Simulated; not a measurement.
Cost and result for the atomization energy of C2H5InOS, SMILES `O/C=[C](\S)[InH2]` (10 atoms, 9 bonds).

Z-matrix (Å, degrees):
```
C
C 1 1.349
O 1 1.330 2 126.6
H 1 1.087 2 121.7 3 -179.9
In 2 2.124 1 119.9 3 -178.6
S 2 1.783 1 115.4 3 -4.0
H 3 0.977 1 106.2 2 -0.1
H 5 1.726 2 115.9 1 -1.8
H 5 1.717 2 119.6 1 178.9
H 6 1.345 2 98.8 1 103.1
```

The species carries charge 0 and has multiplicity 1. Correlated methods include outer-core shells of In, which these sets cover unevenly. In: def2 effective core potential. All single points use the PBE0-D4/def2-TZVP geometry. It is one conformer, not always the lowest. Program: an electronic-structure code. All runs use 4 threads of an Intel Xeon Platinum 8259CL on a shared host. Times are those of one run each, without the atoms' runs, and a repeat can differ threefold. Electronic energies, without spin–orbit coupling; frozen cores. CCSD(T)/CBS adds CCSD(T) − MP2 in def2-TZVPP to the MP2 limit, and its time is that of the two runs behind it. T1 = 0.015. With those shells the extrapolation isn't a true limit. B3LYP takes the VWN-RPA correlation (the form of Gaussian; ORCA's B3LYP/G).

CCSD(T)/CBS is a level of theory with its own doubt, some kJ/mol a heavy atom from the limit and from the frozen cores, so smaller differences don't rank the functionals.

```json
{"level": "LDA (SPW92)/def2-TZVPP", "functions": "255", "wall time": "1.8 s", "atomization (kJ/mol)": "3907.4", "difference from CCSD(T)/CBS": "587.5", "per bond": "65.3"}
{"level": "revPBE-D4/def2-TZVPP", "functions": "255", "wall time": "2.6 s", "atomization (kJ/mol)": "3311.4", "difference from CCSD(T)/CBS": "-8.5", "per bond": "-0.9"}
{"level": "CAM-B3LYP-D4/def2-TZVPP", "functions": "255", "wall time": "4.6 s", "atomization (kJ/mol)": "3313.2", "difference from CCSD(T)/CBS": "-6.7", "per bond": "-0.7"}
{"level": "r2SCAN-D4/def2-TZVPP (with forces)", "functions": "255", "wall time": "5.5 s", "atomization (kJ/mol)": "3334.4", "difference from CCSD(T)/CBS": "14.5", "per bond": "1.6"}
{"level": "r2SCANh-D4/def2-TZVPP", "functions": "255", "wall time": "6.5 s", "atomization (kJ/mol)": "3304.6", "difference from CCSD(T)/CBS": "-15.3", "per bond": "-1.7"}
{"level": "B3LYP-D4/def2-TZVPP (with forces)", "functions": "255", "wall time": "7.5 s", "atomization (kJ/mol)": "3292.9", "difference from CCSD(T)/CBS": "-27.0", "per bond": "-3.0"}
{"level": "CCSD(T)/def2-SVP", "functions": "111", "wall time": "7.5 s", "atomization (kJ/mol)": "3107.7", "difference from CCSD(T)/CBS": "-212.2", "per bond": "-23.6"}
{"level": "ωB97X-V/def2-TZVPP", "functions": "255", "wall time": "9.5 s", "atomization (kJ/mol)": "3332.3", "difference from CCSD(T)/CBS": "12.4", "per bond": "1.4"}
{"level": "B97M-V/def2-TZVPP", "functions": "255", "wall time": "11 s", "atomization (kJ/mol)": "3340.1", "difference from CCSD(T)/CBS": "20.2", "per bond": "2.2"}
{"level": "ωB97M-V/def2-TZVPP (with forces)", "functions": "255", "wall time": "14 s", "atomization (kJ/mol)": "3333.7", "difference from CCSD(T)/CBS": "13.8", "per bond": "1.5"}
{"level": "MP2/def2-QZVPP", "functions": "473", "wall time": "23 s", "atomization (kJ/mol)": "3340.9", "difference from CCSD(T)/CBS": "21.0", "per bond": "2.3"}
{"level": "CCSD(T)/def2-TZVPP", "functions": "255", "wall time": "2.5 min", "atomization (kJ/mol)": "3224.9", "difference from CCSD(T)/CBS": "-95.0", "per bond": "-10.6"}
{"level": "CCSD(T)/CBS(def2)", "functions": "–", "wall time": "2.9 min", "atomization (kJ/mol)": "3319.9", "difference from CCSD(T)/CBS": "0.0", "per bond": "0.0"}
```

Leaving LDA and LC-ωPBE aside and taking each functional with its dispersion term where it has one, the values, not all of them listed here, spread over 241.0 kJ/mol, from BHLYP-D4 to PBE-D4. LDA lies +521.0 kJ/mol from PBE without D4, its usual overbinding. From r2SCAN to r2SCAN0 (25 % exact exchange), in def2-TZVPP and without D4, the atomization energy moves by −73.3 kJ/mol: exact exchange takes away binding that semilocal exchange gives to molecules. The D4 term adds +40.7 kJ/mol with B3LYP and +21.2 kJ/mol with PBE0; it sums over pairs of atoms, weighted by their polarisabilities, and B3LYP, whose exchange is more repulsive, gets the larger term.

Spin–orbit coupling would lower the free In atoms strongly, and the atomization energy with them, by more than many differences here.
